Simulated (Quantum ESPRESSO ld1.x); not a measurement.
Problem. The aim is neutral americium in [Rn] 5f7 7s2. What will ld1.x (Quantum ESPRESSO 7.5) do with this input?

```
 &input
    zed=95.0,
    iswitch=1,
    rel=1,
    lsd=1,
    dft='PW',
    config='[Rn] 5f7 7s2',
    verbosity='high',
    xmin=-14.0,
    prefix='ld1',
    max_out_wfc=37,
    file_charge='ld1.rho',
 /
```

Solution. Usable despite the warning. The mesh starts very near the nucleus, where rounding noise provokes warnings (final residual 6e-13); the energy differs from the default mesh by -0.0006085 hartree, which is rather the error of the default start.

Output (excerpt):

```
     Program LD1 v.7.5 starts

     Message from routine scf:
     warning: convergence not achieved
     --------------------------- All-electron run ----------------------------

     scalar relativistic calculation

     atomic number is 95.00
     dft =PW   lsd =1 sic =0 latt =0  beta=0.20 tr2=1.0E-14
     Exchange-correlation= PW
                           (   1   4   0   0   0   0   0)
     mesh =2895 r(mesh) =  99.29777 a.u. xmin =-14.00 dx = 0.00800
     1 Ry =  13.60569312 eV, c = 137.03599908

     n l     nl                  e(Ry)          e(Ha)          e(eV)
     1 0     1S 1( 1.00)   -9229.094392933   -4614.547196467-125568.2261134
     2 0     2S 1( 1.00)   -1747.000230693    -873.500115347 -23769.1490246
     2 1     2P 1( 3.00)   -1433.446750289    -716.723375145 -19503.0365926
     3 0     3S 1( 1.00)    -445.520665489    -222.760332744  -6061.6174546
     3 1     3P 1( 3.00)    -359.240408037    -179.620204019  -4887.7147491
     4 0     4S 1( 1.00)    -115.489376673     -57.744688336  -1571.3130180
     4 1     4P 1( 3.00)     -87.361785142     -43.680892571  -1188.6176393
     3 2     3D 1( 5.00)    -288.361351050    -144.180675525  -3923.3560509
     5 0     5S 1( 1.00)     -25.995185331     -12.997592665   -353.6825143
     5 1     5P 1( 3.00)     -17.153144496      -8.576572248   -233.3804201
     4 2     4D 1( 5.00)     -60.453867697     -30.226933848   -822.5167720
     6 0     6S 1( 1.00)      -3.836830881      -1.918415440    -52.2027435
     5 2     5D 1( 5.00)      -8.240947089      -4.120473545   -112.1237971
     4 3     4F 1( 7.00)     -32.381796799     -16.190898399   -440.5767900
     6 1     6P 1( 3.00)      -1.757232696      -0.878616348    -23.9083688
     5 3     5F 1( 7.00)      -0.275992313      -0.137996156     -3.7550667
     7 0     7S 1( 1.00)      -0.311060881      -0.155530441     -4.2321989
     1 0     1S 2( 1.00)   -9229.094495733   -4614.547247867-125568.2275121
     2 0     2S 2( 1.00)   -1746.997383066    -873.498691533 -23769.1102807
     2 1     2P 2( 3.00)   -1433.444108382    -716.722054191 -19503.0006476
     3 0     3S 2( 1.00)    -445.469589754    -222.734794877  -6060.9225338
     3 1     3P 2( 3.00)    -359.187375191    -179.593687595  -4886.9932005
     4 0     4S 2( 1.00)    -115.451165895     -57.725582948  -1570.7931339
     4 1     4P 2( 3.00)     -87.326446094     -43.663223047  -1188.1368271
     3 2     3D 2( 5.00)    -288.318481822    -144.159240911  -3922.7727854
     5 0     5S 2( 1.00)     -25.823861785     -12.911930892   -351.3515387
     5 1     5P 2( 3.00)     -16.936624852      -8.468312426   -230.4345203
     4 2     4D 2( 5.00)     -60.415086514     -30.207543257   -821.9891271
     6 0     6S 2( 1.00)      -3.582240750      -1.791120375    -48.7388683
     5 2     5D 2( 5.00)      -7.983133120      -3.991566560   -108.6160594
     4 3     4F 2( 7.00)     -32.327496902     -16.163748451   -439.8380023
     6 1     6P 2( 3.00)      -1.565226282      -0.782613141    -21.2959885
     5 3     5F 2( 0.00)      -0.029987147      -0.014993574     -0.4079959
     7 0     7S 2( 1.00)      -0.278455532      -0.139227766     -3.7885805

     final scf error:  5.7E-13 reached in 201 iterations

     Etot =  -60751.409885 Ry,  -30375.704942 Ha, -826565.039682 eV
     Total magnetization:    7.00 Bohr mag.

     Ekin =   72583.055245 Ry,   36291.527622 Ha,  987542.775590 eV
     Encl = -154882.919864 Ry,  -77441.459932 Ha,-2107289.477666 eV
     Eh   =   22520.426955 Ry,   11260.213478 Ha,  306406.018152 eV
     Exc  =    -971.972221 Ry,    -485.986110 Ha,  -13224.355759 eV
```

Run on one thread of a shared host, so times are rough (Intel(R) Xeon(R) Processor @ 2.60GHz): 2.9 s of CPU time, 4.2 s wall, 201 iterations on 2895 mesh points, peak memory 30 MiB.
